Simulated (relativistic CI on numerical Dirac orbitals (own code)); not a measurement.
Electric-dipole transitions in Fl LXVII

Computed by Dirac-Coulomb-Breit CI, KLI orbitals optimised for each configuration, a model potential for QED, unscaled Slater integrals (own radial code, finite nucleus).

CI space (outside the closed core [Ar] 3d10): 4s2 4p6 4d10 4f2, 4s2 4p6 4d9 4f3, 4s2 4p6 4d10 4f 5s, 4s2 4p5 4d10 4f3, 4s2 4p6 4d10 5s2, 4s2 4p6 4d10 4f 5p, 4s2 4p6 4d9 4f2 5s, 4s 4p6 4d10 4f3, 4s2 4p6 4d10 5s 5p, 4s2 4p6 4d10 4f 5d, 4s2 4p6 4d9 4f 5s2, 4s2 4p6 4d9 4f2 5p, 4s2 4p6 4d10 5s 5d, 4s2 4p6 4d10 5p2, 4s2 4p6 4d10 4f 5f, 4s2 4p6 4d9 4f 5s 5p. Levels of other configurations are missing.

```csv
λ vac (nm),Lower,Upper,A (s⁻¹),log gf,S velocity/length
2.3780,4s2 4p6 4d10 4f2 3F_2 [2],4s2 4p6 4d9 4f3 3D°_1 [157],6.81e+11,-0.76,0.74
2.4264,4s2 4p6 4d10 4f2 3H_4 [1],4s2 4p6 4d9 4f3 3G°_3 [116],8.56e+11,-0.28,0.71
2.4386,4s2 4p6 4d10 4f2 3H_4 [1],4s2 4p6 4d9 4f3 3I°_5 [110],1.15e+11,-0.95,0.83
2.4503,4s2 4p6 4d10 4f2 3H_4 [1],4s2 4p6 4d9 4f3 3G°_5 [104],2.67e+11,-0.58,0.81
2.4530,4s2 4p6 4d10 4f2 3H_4 [1],4s2 4p6 4d9 4f3 3I°_5 [102],4.41e+12,0.64,0.81
2.4533,4s2 4p6 4d10 4f2 3H_5 [4],4s2 4p6 4d9 4f3 3I°_6 [196],6.60e+11,-0.11,0.83
2.4540,4s2 4p6 4d10 4f2 3F_2 [2],4s2 4p6 4d9 4f3 3G°_3 [118],4.43e+11,-0.55,0.79
2.4561,4s2 4p6 4d10 4f2 3H_5 [4],4s2 4p6 4d9 4f3 3G°_4 [195],2.35e+11,-0.72,0.73
2.4602,4s2 4p6 4d10 4f2 3F_2 [2],4s2 4p6 4d9 4f3 3G°_3 [116],2.68e+12,0.23,0.78
2.4645,4s2 4p6 4d10 4f2 3P_0 [3],4s2 4p6 4d9 4f3 3D°_1 [157],2.97e+12,-0.09,0.76
2.4687,4s2 4p6 4d10 4f2 1G_4 [5],4s2 4p6 4d9 4f3 3H°_5 [198],2.24e+11,-0.65,0.79
2.4711,4s2 4p6 4d10 4f2 3H_5 [4],4s2 4p6 4d9 4f3 3H°_5 [190],1.88e+12,0.28,0.74
2.4719,4s2 4p6 4d10 4f2 3F_2 [2],4s2 4p6 4d9 4f3 3F°_2 [111],3.12e+12,0.16,0.75
2.4726,4s2 4p6 4d10 4f2 1G_4 [5],4s2 4p6 4d9 4f3 3G°_4 [195],1.89e+12,0.19,0.75
2.4759,4s2 4p6 4d10 4f2 3F_3 [6],4s2 4p6 4d9 4f3 3G°_4 [195],1.33e+12,0.04,0.79
2.4806,4s2 4p6 4d10 4f2 3H_5 [4],4s2 4p6 4d9 4f3 1G°_4 [188],1.38e+12,0.06,0.69
2.4842,4s2 4p6 4d10 4f2 3H_5 [4],4s2 4p6 4d9 4f3 3F°_4 [186],6.83e+11,-0.25,0.69
2.4877,4s2 4p6 4d10 4f2 1G_4 [5],4s2 4p6 4d9 4f3 3H°_5 [190],1.33e+12,0.13,0.79
2.4897,4s2 4p6 4d10 4f2 1I_6 [7],4s2 4p6 4d9 4f3 3G°_5 [200],2.46e+11,-0.60,0.68
2.4937,4s2 4p6 4d10 4f2 1G_4 [5],4s2 4p6 4d9 4f3 3D°_3 [189],1.61e+12,0.02,0.69
2.4971,4s2 4p6 4d10 4f2 3F_3 [6],4s2 4p6 4d9 4f3 3D°_3 [189],8.70e+11,-0.24,0.72
2.4974,4s2 4p6 4d10 4f2 1G_4 [5],4s2 4p6 4d9 4f3 1G°_4 [188],1.90e+11,-0.80,0.71
2.5010,4s2 4p6 4d10 4f2 1G_4 [5],4s2 4p6 4d9 4f3 3F°_4 [186],3.16e+11,-0.57,0.72
2.5070,4s2 4p6 4d10 4f2 3H_4 [1],4s2 4p6 4d9 4f3 3G°_3 [95],1.65e+12,0.04,0.69
2.5108,4s2 4p6 4d10 4f2 3F_3 [6],4s2 4p6 4d9 4f3 5F°_2 [185],2.07e+12,-0.01,0.70
2.5120,4s2 4p6 4d10 4f2 3H_4 [1],4s2 4p6 4d9 4f3 3H°_4 [94],2.51e+12,0.33,0.73
2.5138,4s2 4p6 4d10 4f2 1I_6 [7],4s2 4p6 4d9 4f3 3I°_6 [196],2.31e+12,0.45,0.73
2.5153,4s2 4p6 4d10 4f2 1G_4 [5],4s2 4p6 4d9 4f3 3F°_3 [183],6.10e+11,-0.39,0.70
2.5158,4s2 4p6 4d10 4f2 3P_2 [8],4s2 4p6 4d9 4f3 3D°_2 [197],8.78e+11,-0.38,0.73
2.5187,4s2 4p6 4d10 4f2 3F_3 [6],4s2 4p6 4d9 4f3 3F°_3 [183],4.64e+11,-0.51,0.75
2.5206,4s2 4p6 4d10 4f2 3P_2 [8],4s2 4p6 4d9 4f3 5P°_1 [193],1.66e+12,-0.32,0.70
2.5235,4s2 4p6 4d10 4f2 3H_5 [4],4s2 4p6 4d9 4f3 1I°_6 [178],9.56e+11,0.07,0.80
2.5272,4s2 4p6 4d10 4f2 3F_2 [2],4s2 4p6 4d9 4f3 3D°_1 [98],1.88e+12,-0.27,0.70
2.5274,4s2 4p6 4d10 4f2 3H_5 [4],4s2 4p6 4d9 4f3 3F°_4 [177],3.30e+11,-0.55,0.69
2.5295,4s2 4p6 4d10 4f2 1I_6 [7],4s2 4p6 4d9 4f3 1K°_7 [192],2.25e+12,0.51,0.81
2.5428,4s2 4p6 4d10 4f2 3P_1 [9],4s2 4p6 4d9 4f3 3D°_2 [197],8.73e+11,-0.37,0.75
2.5431,4s2 4p6 4d10 4f2 3F_2 [2],4s2 4p6 4d9 4f3 3G°_3 [95],5.33e+11,-0.44,0.77
2.5460,4s2 4p6 4d10 4f2 3H_5 [4],4s2 4p6 4d9 4f3 3I°_6 [171],6.20e+11,-0.11,0.80
2.5482,4s2 4p6 4d10 4f2 3F_3 [6],4s2 4p6 4d9 4f3 3F°_4 [177],5.07e+11,-0.35,0.76
2.5522,4s2 4p6 4d10 4f2 3H_5 [4],4s2 4p6 4d9 4f3 3G°_5 [168],4.79e+11,-0.29,0.71
2.5634,4s2 4p6 4d10 4f2 3P_2 [8],4s2 4p6 4d9 4f3 3F°_3 [183],5.38e+11,-0.43,0.73
2.5700,4s2 4p6 4d10 4f2 1G_4 [5],4s2 4p6 4d9 4f3 3G°_5 [168],4.87e+11,-0.28,0.78
2.5978,4s2 4p6 4d10 4f2 3H_5 [4],4s2 4p6 4d9 4f3 3H°_6 [152],1.49e+11,-0.71,0.81
2.6115,4s2 4p6 4d10 4f2 1G_4 [5],4s2 4p6 4d9 4f3 1H°_5 [155],2.47e+11,-0.56,0.79
2.6730,4s2 4p6 4d10 4f2 1I_6 [7],4s2 4p6 4d9 4f3 3I°_7 [147],1.60e+11,-0.59,0.82
```

Terms are leading LS components. Brackets give the number of a level in order of energy, since labels repeat. The list gives strong lines, with weight on those to low levels, among the lowest 200 of 1885 levels, so that lines to higher ones, which can be the strongest, are missing. Levels whose partners in the same complex of configurations lie outside the list can be far off, and so can their lines. Rates are taken at the computed energies, electric ones in the length gauge. A velocity-to-length ratio far from 1 marks an uncertain rate.

At this charge energies of transitions that change n are usually good to better than 1 %, and those within a shell (Δn = 0) to a few per cent.

LS names give the leading component of a level, which can be under half, so a name can repeat, a term be missing and a line seem to break the LS rules.

The run behind this took 1.7 s of wall time on one thread (processor not recorded).
